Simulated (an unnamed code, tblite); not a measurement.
Cost and result up the ladder for Ni diphenylporphyrin (C₃₂H₂₀N₄Ni) (57 atoms). Total charge 0; singlet. Geometry: r2SCAN-D4/def2-SVP.

Cartesian coordinates in Å:
```
C 1.752 -4.096 6.340
C 2.748 -3.780 5.411
C 2.433 -3.042 4.267
C 1.116 -2.611 4.039
C 0.121 -2.933 4.976
C 0.438 -3.671 6.120
C 0.779 -1.823 2.819
C 0.863 -0.435 2.862
C 1.265 0.284 4.044
C 1.232 1.606 3.720
C 0.812 1.680 2.348
N 0.585 0.427 1.819
C 0.665 2.878 1.677
C 0.262 2.966 0.359
C 0.114 4.221 -0.324
C -0.292 3.927 -1.590
C -0.387 2.491 -1.664
N -0.045 1.902 -0.462
C -0.778 1.823 -2.819
C -1.117 2.611 -4.039
C -2.435 3.038 -4.266
C -2.753 3.777 -5.409
C -1.758 4.096 -6.339
C -0.443 3.674 -6.120
C -0.124 2.936 -4.977
C -0.861 0.435 -2.863
C -1.262 -0.284 -4.045
C -1.228 -1.606 -3.721
C -0.808 -1.680 -2.349
N -0.582 -0.427 -1.819
C -0.661 -2.878 -1.678
C -0.260 -2.966 -0.360
C -0.113 -4.221 0.324
C 0.292 -3.927 1.590
C 0.388 -2.491 1.664
N 0.047 -1.902 0.461
H 2.000 -4.673 7.236
H 3.778 -4.109 5.578
H 3.209 -2.793 3.537
H -0.905 -2.598 4.800
H -0.346 -3.914 6.843
H 1.533 -0.186 4.988
H 1.467 2.472 4.338
H 0.878 3.803 2.216
H 0.303 5.194 0.130
H -0.514 4.602 -2.415
H -3.210 2.786 -3.536
H -3.784 4.104 -5.575
H -2.007 4.674 -7.233
H 0.340 3.921 -6.843
H 0.904 2.603 -4.801
H -1.530 0.186 -4.989
H -1.462 -2.472 -4.340
H -0.874 -3.803 -2.217
H -0.303 -5.194 -0.129
H 0.512 -4.601 2.416
Ni 0.001 0.000 0.000
```

The unnamed code on 2 threads of AMD EPYC 7R13 on a shared host and a share (18 GiB) of an NVIDIA H100 80GB HBM3; xTB runs through tblite. Times are rough, summed over both states, and most runs start from the orbitals of an earlier one. No level here is sound enough to serve as a yardstick. The other state is a triplet at its own geometry.

The xTB rows come from tblite. B3LYP takes the VWN-RPA correlation. Single mean-field runs in def2-SVP are fitted with def2-universal-jkfit.

Run but left out: HF/STO-3G (triplet: ⟨S²⟩ 7.33, where a pure state has 2.00).

xTB has no spin-polarisation term.

```csv
level,functions,wall time,triplet − singlet (eV),remarks
GFN2-xTB,173,–,1.53,–
GFN1-xTB,193,–,1.58,–
PBE0-D4/def2-SVP,635,37 s,0.16,"restricted singlet, untested (singlet)"
B3LYP-D4/def2-SVP,635,44 s,0.41,"restricted singlet, untested (singlet)"
PBE-D4/def2-SVP,635,47 s,0.99,"restricted singlet, untested (singlet)"
r2SCANh-D4/def2-SVP (with forces),635,51 s,0.11,"restricted singlet, untested (singlet)"
r2SCAN-D4/def2-SVP (with forces),635,61 s,0.44,"restricted singlet, untested (singlet)"
ωB97M-V/def2-SVP,635,1.8 min,0.21,"restricted singlet, untested (singlet)"
```
